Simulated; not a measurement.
The aim was a calculation of methyl chloride (CH₃Cl), singlet, geometry from GFN2-xTB with CCSD/6-31G**.

Here is a job for the program.
Input:
```yaml
crystal:
  atoms:
    - {symbol: C, position_ang: [-0.00149191, 0.04693566, -1.12182869]}
    - {symbol: Cl, position_ang: [0.00086957, -0.02735682, 0.65386656]}
    - {symbol: H, position_ang: [-0.03217621, 1.09066645, -1.41847283]}
    - {symbol: H, position_ang: [0.90554001, -0.42739850, -1.48323349]}
    - {symbol: H, position_ang: [-0.87919504, -0.47981606, -1.48305307]}
basis:
  gaussian:
    orbitals: 6-31G__.json
magnetization: {spin_polarized: false}
correlation: {method: ccsd}
```
The basis file holds 6-31G** in the JSON format of the Basis Set Exchange.

The log (banner, timings and long lists left out):

```
Error: YAML parse error: error: line 2 column 3: crystal: missing field `lattice` (a structure is typed as `lattice` and `atoms`, a molecule's as `atoms` in Å alone, or read from a run's directory, `checkpoint`)
 --> <input>:2:3
  |
1 | crystal:
2 |   atoms:
  |   ^ crystal: missing field `lattice` (a structure is typed as `lattice` and `atoms`, a molecule's as `atoms` in Å alone, or read from a run's directory, `checkpoint`)
3 |     - {symbol: C, position_ang: [-0.00149191, 0.04693566, -1.121828…
4 |     - {symbol: Cl, position_ang: [0.00086957, -0.02735682, 0.653866…
  |
```

Diagnose this run.

periodic was left out. The program stops before any SCF cycle: `Error: YAML parse error: error: line 2 column 3: crystal: missing field 'lattice' (a structure is typed as 'lattice' and 'atoms', a molecule's as 'atoms' in Å alone, or read from a run's directory, 'checkpoint')`. Mend: periodic: [false, false, false].
```diff
 crystal:
+  periodic: [false, false, false]
   atoms:
```
The mended run converges to -499.40715 Eh.
